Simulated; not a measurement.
Basis sets compared for cis-MoO2(hfac)2 (C₁₀H₂F₁₂MoO₆). Total charge 0; singlet. Geometry r2SCAN-D4/def2-SVP. The program on 2 threads of AMD EPYC 7R13 on a shared host and a share (18 GiB) of an NVIDIA H100 80GB HBM3; times are rough, and most runs start from earlier orbitals.

```xyz
31

Mo    0.251    1.257    1.780
O     1.319    1.018    3.057
O    -0.585    2.668    2.154
O     0.936   -0.630    0.766
C     0.280   -1.659    0.487
C     0.949   -2.567   -0.556
F     2.146   -2.963   -0.128
F     1.115   -1.868   -1.690
F     0.214   -3.647   -0.833
C    -0.980   -2.009    1.015
C    -1.606   -1.175    1.927
C    -2.929   -1.589    2.581
F    -2.779   -1.642    3.905
F    -3.334   -2.789    2.151
F    -3.873   -0.694    2.292
O    -1.209   -0.026    2.327
H    -1.452   -2.946    0.728
O     1.607    2.013    0.487
C     1.765    1.991   -0.781
C     3.115    2.578   -1.208
F     4.105    1.882   -0.650
F     3.202    3.846   -0.802
F     3.267    2.545   -2.536
C     0.876    1.511   -1.730
C    -0.399    1.055   -1.337
C    -1.356    0.468   -2.386
F    -2.526    1.103   -2.358
F    -1.569   -0.825   -2.090
F    -0.858    0.539   -3.623
O    -0.850    1.044   -0.169
H     1.158    1.510   -2.782
```

In the def2 sets Mo takes a core potential; there is no spin–orbit coupling. Single mean-field runs in def2-SVP, def2-TZVP are fitted with def2-universal-jkfit. The restricted singlet is unstable towards broken spin symmetry in Hartree–Fock (as tested in another run); at PBE-D4/def2-SVP, PBE-D4/def2-TZVP, PBE0-D4/def2-SVP, PBE0-D4/def2-TZVP this wasn't settled.

Binding counts from free atoms (Mo septet, O triplet, C triplet, F doublet, H doublet) in the same basis, without a counterpoise term.

```csv
level,functions,energy (Eh),HOMO (eV),LUMO (eV),binding per atom (eV),wall time
PBE-D4/def2-SVP,433,-2096.7020,-7.37,-4.47,5.38,6.5 s
PBE0-D4/def2-SVP,433,-2096.5836,-8.72,-3.89,5.05,12 s
```

Question: Estimate the rows for PBE-D4/def2-TZVP (with forces), PBE0-D4/def2-TZVP.

Answer: 
```csv
level,functions,energy (Eh),HOMO (eV),LUMO (eV),binding per atom (eV),wall time
PBE-D4/def2-TZVP (with forces),920,-2099.1006,-7.48,-4.59,5.21,15 s
PBE0-D4/def2-TZVP,920,-2098.9858,-8.71,-3.89,4.92,12 s
```
